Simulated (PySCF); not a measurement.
No solvent model, relativity neglected, one averaged value for each set of equivalent atoms, single conformer. Shielding tensors at PBE0/pcSseg-1 (GIAO); GFN2-xTB geometry; PySCF 2.14.0 with density-fitted response routines.

δ = σ(ref) − σ, references computed at the same level: 1H (σ = 31.72 ppm) and 13C (σ = 186.93 ppm) against TMS. Shifts are as computed. Against solution values, carbons near 30 ppm lie about +3 ppm off and those near 130 ppm about +5 ppm. Of 1211 compounds with measured shifts, 218 miss one by over three times the rms of a fit or turn the order of signals round; such compounds aren't used in these exercises.

Task: Order these molecules by the shift of their most shielded carbon, lowest δ first.
A. CC#Cc1ccc2c(c1)CC2
B. C=C1C=Cc2ccc(C)cc21
C. C#Cc1pcpcc1C(=O)OC
D. CCC

Result: A (5.8 ppm, propargylic methyl carbon), D (18.8 ppm, methyl carbon), B (24.4 ppm, methyl carbon on an aromatic ring), C (53.8 ppm, methyl carbon bonded to O).

Task: Order these molecules by the shift of their most shielded carbon-bound hydrogen, lowest δ first.
A. C#Cc1pcpcc1C(=O)OC
B. CC#Cc1ccc2c(c1)CC2
C. CCC

Result: C (1.00 ppm, hydrogen on a methyl carbon), B (2.26 ppm, hydrogen on a propargylic methyl carbon), A (4.11 ppm, hydrogen on a methyl carbon bonded to O).

Task: How many 13C and 1H signals does each give (equivalence by symmetry and fast rotation, but not about amide C–N or C=N bonds)? `C#CC1=C(C=C)[C@@H]2C=C[C@H]1C2`, `C=C1C=Cc2ccc(C)cc21`, `CC#Cc1ccc2c(c1)CC2`, `CCC`, `C#Cc1pcpcc1C(=O)OC`

Result: C#CC1=C(C=C)[C@@H]2C=C[C@H]1C2: 11 C, 10 H; C=C1C=Cc2ccc(C)cc21: 11 C, 8 H; CC#Cc1ccc2c(c1)CC2: 11 C, 6 H; CCC: 2 C, 2 H; C#Cc1pcpcc1C(=O)OC: 8 C, 4 H.

Timing: 5 timed runs behind this (PBE0/pcSseg-1 NMR shielding; inputs of 11 to 21 atoms) needed 4.8 s to 4 min of wall time each (median 54 s), on one thread of Intel Xeon at 2.5 GHz (where recorded). Some hosts were shared with other jobs.
